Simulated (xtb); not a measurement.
C3H11AlO, charge +1, doublet, at a GFN2-xTB geometry (such geometries of metal compounds can be far from the true shape) (a state made from the parent by changing its charge; the spin is typed, not shown lowest); GFN2-xTB in xtb.

Starting point, a job that works:

Here is a job for xtb.
```
$ xtb mol.xyz --gfn 2 --chrg 1 --uhf 1 --json

# file mol.xyz
16

Al     0.08489442    -0.07646108    -0.14499353
C      1.25550492     1.37015824    -0.92203219
H      2.02191481     0.89584278    -1.53547589
H      1.75553415     1.93701515    -0.13260873
H      0.68868356     2.05583537    -1.55449270
C      1.11475248    -1.18244820     1.22809877
H      1.66680648    -0.53012708     1.90332434
H      1.81342931    -1.80521834     0.67479898
H      0.43202906    -1.81638243     1.79199781
C     -1.27139896    -1.18352032    -1.14143714
H     -1.91342489    -0.56939064    -1.77604456
H     -1.89335573    -1.75994974    -0.45161671
H     -0.73727867    -1.88710563    -1.78077578
O     -1.08436708     0.98309383     0.91182495
H     -1.98730151     0.74138523     1.16191344
H     -0.86887790     1.84220056     1.30151959
```

It converges to -16.70046 Eh.

Edit:
```diff
-Al     0.08489442    -0.07646108    -0.14499353
+Al    0,08489442   -0.07646108   -0.14499353
```

### Question
What does the program do after this edit?

### Answer
A coordinate of atom 1 has a decimal comma. The run ends without an error, but with the wrong result: -16.69850 Eh against -16.70046 Eh for the correct input (1.23 kcal/mol). Signs: gap 7.09 eV in place of 6.94 eV; gradient norm 0.028 Eh/bohr in place of 0.000 Eh/bohr.

Edit:
```diff
 # file mol.xyz
-16
+17
+Al    0.08489442   -0.07646108   -0.14499353
```

### Question
What happens when this is run?

### Answer
The line of atom 1 was pasted twice. The program stops before any SCF cycle: `-1- Found *very* short distance of  0.000E+00 for Al1-Al2`.

Edit:
```diff
-$ xtb mol.xyz --gfn 2 --chrg 1 --uhf 1 --json
+$ xtb mol.xyz --gfn 2 --chrg 1 --uhf 1 --gnf2 --json
```

### Question
What does the program do after this edit?

### Answer
An option is misspelt. The program ignores the option; the run is otherwise unchanged.

Edit:
```diff
-Al     0.08489442    -0.07646108    -0.14499353
+AI    0.08489442   -0.07646108   -0.14499353
```

### Question
What happens when this is run?

### Answer
The element symbol of atom 1 was typed as AI. The program stops before any SCF cycle: `-1- Error: Cannot map symbol to atomic number`.
